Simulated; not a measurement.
Reactions of C₂H₇GaO (`[CH3][GaH][CH2]O`).

Computed with an electronic-structure code on PBE0-D4/def2-TZVP structures; ΔE is electronic, products minus reactants. CCSD(T)/CBS adds triple-zeta CCSD(T) − MP2 to the extrapolated MP2 energy (def2 sets, frozen cores). This one scheme is used for every species. Double bonds are as drawn, so ΔE can hold a change between cis and trans. Functionals use def2-TZVPP. B3LYP here is the variant with VWN-RPA as its local correlation; programs differ in this. Elements past krypton have def2 core potentials. For Ga, Ge, Se, W outer-core shells are correlated without core-valence functions, which leaves a few kJ/mol of doubt a bond. Scalar relativity is left out up to krypton. One conformer a species, not always the lowest.

```csv
reaction,PBE-D4 (kJ/mol),CCSD/CBS(def2) (kJ/mol),ωB97X-V (kJ/mol),B3LYP-D4 (kJ/mol),CCSD(T)/CBS(def2) (kJ/mol)
`[CH3][GaH][CH2]O` + `OB1CS1` → `[CH3][GaH][B]1CS1` + `OCO`,105,108,106,112,106
`[CH3][GaH][CH2]O` + H₂S → `[CH3][GaH][SH]` + CH₃OH,-133,-136,-134,-136,-135
`[CH3][GaH][CH2]O` + `C=C[Si](N)(O)F` → `C=C[Si](N)(F)OC` + `O[CH2][GaH2]`,93,95,83,84,97
`[CH3][GaH][CH2]O` + `[NH2][GeH3]` → `OC[NH][GeH3]` + `[CH3][GaH2]`,15,16,8,12,16
`[CH3][GaH][CH2]O` + `C#COC=C` → `C#[C][GaH][CH3]` + `C=COCO`,-109,-132,-126,-119,-131
`[CH3][GaH][CH2]O` + `C[SeH]` → `[CH3][GaH][Se]C` + CH₃OH,-142,-146,-141,-146,-146
`[CH3][GaH][CH2]O` + `N=C(N)S` → `CSC(=N)N` + `O[CH2][GaH2]`,43,46,38,40,46
`[CH3][GaH][CH2]O` + `NBF` → `OCNBF` + `[CH3][GaH2]`,21,22,14,19,23
`[CH3][GaH][CH2]O` + `C/C(Cl)=C\Cl` → `[CH3][GaH][Cl]` + `C/C(Cl)=C/CO`,-194,-210,-208,-205,-206
`[CH3][GaH][CH2]O` + `[NH]=[W](=[NH])([OH])[OH]` → `O[CH2][GaH2]` + `C[O][W](=[NH])(=[NH])[OH]`,87,89,79,78,90
```

Largest T1 diagnostic: 0.020, for `[NH]=[W](=[NH])([OH])[OH]`.

Wall times of runs on species here (3 to 15 atoms): PBE-D4/def2-TZVPP single point (27 runs), 0.2 to 7.5 s each on 2 to 4 threads, plus one NVIDIA H100 GPU for 2 of the runs; PBE0-D4/def2-TZVP vibrational analysis (18 runs), 2.9 s to 3.8 min each on 2 to 4 threads. They ran on various AMD EPYC, Arm Neoverse and Intel Xeon processors (where recorded). Some hosts and some GPUs were shared, so the times are rough. The program was a development build.
